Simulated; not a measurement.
Results at the PBE0-D4/def2-TZVP geometry: LUMO energy (ωB97M-V/def2-TZVPP) 0.55 eV; size of the dipole moment (ωB97M-V/def2-TZVPP) 0.60 D; size of the dipole moment (B3LYP/def2-TZVPP) 0.60 D.

(1) Which molecule gave them?
A. `C#C/C=C\[SiH3]`
B. `C[CH]([AlH2])BF`
C. `F/C=N\CF`
D. `C=CC1=C[SiH2]1`

Results:

(1) A. The others give `C=CC1=C[SiH2]1`: 0.93, 0.62, 0.64; `F/C=N\CF`: 2.00, 1.55, 1.57; `C[CH]([AlH2])BF`: -0.12, 1.60, 1.64.

B3LYP here is the variant with VWN-RPA as its local correlation; programs differ in this.

Wall times of runs on species here: PBE0-D4/def2-TZVP vibrational analysis (2 runs), 72 s to 2.6 min each. They ran on 2 to 4 threads of AMD EPYC 9B14 or Arm Neoverse V1. Shared hosts; development build.
